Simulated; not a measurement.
Stepwise reaction of `C[CH2][Al]([F])[F]` with water, as a gas-phase model of exchange steps in deposition or etching. ΔE in kJ/mol; ΔG adds harmonic PBE0-D4 terms to CCSD(T)/CBS, at 1 bar.

Isolated molecules relaxed with PBE0-D4/def2-TZVP; ΔE leaves out vibrations. CCSD(T)/CBS adds triple-zeta CCSD(T) − MP2 to the extrapolated MP2 energy (def2 sets, frozen cores). This one scheme is used for every species. DFT in def2-TZVPP. B3LYP here is the variant with VWN-RPA as its local correlation; programs differ in this. One conformer a species, not always the lowest.

| step | reaction | PBE-D4 | B3LYP-D4 | ωB97M-V | CCSD(T)/CBS | ΔG(500 K) |
| --- | --- | --- | --- | --- | --- | --- |
| 1 | `C[CH2][Al]([F])[F]` + H₂O → `C[CH2][Al]([OH])[F]` + H–F | 45.4 | 46.9 | 46.5 | 47.2 | 49.4 |
| 2 | `C[CH2][Al]([OH])[F]` + H₂O → `C[CH2][Al]([OH])[OH]` + H–F | 53.3 | 55.1 | 54.6 | 53.8 | 54.3 |

(1) By hand: ΔE of the 2 steps together at CCSD(T)/CBS.

Answers

(1) (47.2) + (53.8) = 101.0 kJ/mol, or 50.5 kJ/mol a step.

In ΔE each step is higher than the one before. All are uphill at CCSD(T)/CBS. ΔG lies between 49.4 and 54.3 kJ/mol a step. PBE-D4 differs from CCSD(T)/CBS by -1.8 to -0.5 kJ/mol a step. Isolated molecules leave out the surface, adducts and barriers. Largest T1 diagnostic: 0.012.

Wall-clock times of runs on species here (2 to 12 atoms): PBE-D4/def2-TZVPP single point (5 runs), 0.2 to 2.7 s each; PBE0-D4/def2-TZVP vibrational analysis (5 runs), 0.8 s to 2.7 min each. They ran on 2 to 4 threads of Arm Neoverse V1 or Arm Neoverse V2 (where recorded). Some hosts were shared, and the program was a development build.
